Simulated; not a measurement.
Species: Ac LI. Configuration: [Kr] 4d3.

All-electron calculation, non-relativistic Kohn-Sham, LB94 model potential, spin-polarised, spherical densities, point nucleus; open shells are filled with parallel spins first (spin-orbit coupling, left out, can overturn this in heavy ions); relativity is left out, which matters for an element this heavy. Program: a radial shooting solver on a logarithmic mesh with Libxc functionals.

Energy parts (hartree):
| part | energy |
|---|---|
| kinetic | 21950.0677 |
| electron-nucleus | -48024.8288 |
| Hartree | 4453.6344 |
(The LB94 potential has no energy functional, so no total or exchange-correlation energy is given.)

Orbitals (lengths in bohr, moments of r in powers of bohr):
orbital  occ.  eigenvalue (hartree)  <1/r>
1s up       1             -3547.480  88.48
1s down     1             -3547.489  88.48
2s up       1             -688.8199  20.97
2s down     1             -688.7389  20.97
2p up       3             -669.1680  21.02
2p down     3             -669.1261  21.02
3s up       1             -238.4344  8.360
3s down     1             -238.4553  8.355
3p up       3             -229.1328  8.323
3p down     3             -229.1225  8.317
3d up       5             -211.9958  8.250
3d down     5             -211.9087  8.246
4s up       1             -114.4093  4.189
4s down     1             -114.1189  4.192
4p up       3             -110.1762  4.146
4p down     3             -109.8939  4.151
4d up       3             -102.6646  4.060
4d down     0             -102.4222  4.069

The highest occupied level is 4d up at -2793.6 eV. The electron density at the nucleus is 5.089e+05 e/bohr^3. The spin density at the nucleus is -2.661 e/bohr^3 (1s 0.824, 2s -8.150, 3s 8.839, 4s -4.174). Spin moment in Bohr magnetons: 3.

Timing: the calculation behind this needed 0.14 s of wall time on one thread (processor not recorded).
